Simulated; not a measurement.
CH3F3SeZr, SMILES `C[Se][Zr]([F])([F])[F]`: the same geometry under several functionals.

```yaml
crystal:
  periodic: [false, false, false]
  atoms:
    - {symbol: C, position_ang: [0.115782, -1.279747, 0.927263]}
    - {symbol: Se, position_ang: [1.508383, -0.760586, -0.374122]}
    - {symbol: Zr, position_ang: [-0.009223, 1.203852, -0.936718]}
    - {symbol: F, position_ang: [-1.686780, 0.521918, -1.505376]}
    - {symbol: F, position_ang: [0.796438, 2.261704, -2.281577]}
    - {symbol: F, position_ang: [-0.305571, 2.206603, 0.647464]}
    - {symbol: H, position_ang: [-0.249675, -2.265978, 0.652907]}
    - {symbol: H, position_ang: [0.569032, -1.292537, 1.915238]}
    - {symbol: H, position_ang: [-0.738384, -0.595231, 0.954921]}
basis:
  gaussian: {orbitals: def2-TZVPP}
hamiltonian: {xc: lda}
output: {orbitals: {seedname: orbitals}}
```

```sh
$ dft run in.yaml --threads 4 --pin off --events-out ev --progress --plain --max-ram 11315MiB
```

Output, abridged:

```
Functional definition: SPW92
1524 factors; their error is unknown
mean field evaluation 1: about -75708.2378 eV, gradient 8.7e1 eV
mean field evaluation 2: about -75627.0000 eV, gradient 2.3e2 eV
mean field evaluation 4: about -75720.4420 eV, gradient 2.2e1 eV
mean field evaluation 8: about -75721.5458 eV, gradient 3.8e-1 eV
mean field evaluation 16: about -75721.5066 eV, gradient 1.7e-3 eV
mean field -75721.50659214 eV, -2782.7140413806 hartree, gradient 4.7e-5 eV, S^2 0.000000; 0 other end points of the search recorded, 0 dependent functions left out
reference -75721.50666188 eV, -2782.7140439433 hartree; 41, 41 occupied and 229, 229 virtual orbitals, 1524 factors
Total energy: -75721.50666188 eV, -2782.7140439433 hartree
```

Run time 2.8 s (4 threads of an Arm Neoverse V1 on a shared host); peak host memory 0.39 GiB.

Changing it to `hamiltonian: {xc: {name: B2PLYP}}` (abridged; 12 s):

```
Functional definition: B2PLYP
mean field evaluation 16: about -75847.8064 eV, gradient 9.3e-4 eV
mean field -75847.80638617 eV, -2787.3554732021 hartree, gradient 7.3e-6 eV, S^2 0.000000
13 core orbitals not correlated: weight in the atoms' cores, before any rotation towards them, 1.000 or more for the frozen orbitals, at most 0.000 for the correlated occupied ones
second order -50.95427812 eV of doubles, -0.00000000 eV of singles
Total energy: -75861.56424087 eV, -2787.8610650370 hartree
```

With the line `hamiltonian: {xc: pbe, dispersion: d4}` and forces (abridged; 4.7 s):

```
Functional definition: PBE
mean field evaluation 16: about -75860.8316 eV, gradient 1.6e-3 eV
mean field -75860.83161959 eV, -2787.8341417014 hartree, gradient 5.9e-5 eV, S^2 0.000000
Total energy: -75861.05753972 eV, -2787.8424441132 hartree
Atom 0 force    -0.054417    -0.013449     0.050258 eV/Å
Atom 1 force     0.338069    -0.089581    -0.147232 eV/Å
Atom 2 force     0.106725    -0.091289     0.003331 eV/Å
Atom 3 force    -0.357890    -0.152686    -0.119869 eV/Å
Atom 4 force     0.177964     0.220441    -0.286846 eV/Å
Atom 5 force    -0.060126     0.209678     0.343246 eV/Å
Atom 6 force    -0.077727    -0.203035    -0.047989 eV/Å
Atom 7 force     0.085772    -0.009018     0.203518 eV/Å
Atom 8 force    -0.158370     0.128940     0.001584 eV/Å
Dipole moment:    -0.065296    -0.231216     0.223310 e Å
```

The same input with `hamiltonian: {xc: {name: BHLYP}, dispersion: d4}` (abridged; 7 s):

```
Functional definition: BHLYP
mean field evaluation 16: about -75872.6645 eV, gradient 5.9e-4 eV
mean field -75872.66453919 eV, -2788.2689934761 hartree, gradient 5.2e-5 eV, S^2 0.000000
Total energy: -75872.99345364 eV, -2788.2810808593 hartree
```

The same input with `hamiltonian: {xc: hse06, dispersion: d4}` (abridged; 6.5 s):

```
Functional definition: HSE06
mean field evaluation 16: about -75861.7673 eV, gradient 2.0e-4 eV
mean field -75861.76729062 eV, -2787.8685269775 hartree, gradient 7.1e-5 eV, S^2 0.000000
Total energy: -75861.95168540 eV, -2787.8753033607 hartree
```

With the line `hamiltonian: {xc: pbe0, dispersion: d4}` (abridged; 6.5 s):

```
Functional definition: PBE0
mean field evaluation 16: about -75862.1051 eV, gradient 1.3e-4 eV
mean field -75862.10511701 eV, -2787.8809418684 hartree, gradient 4.3e-5 eV, S^2 0.000000
Total energy: -75862.29940811 eV, -2787.8880819348 hartree
```

HSE06 is the plane-wave form, built on full-range PBE exchange.
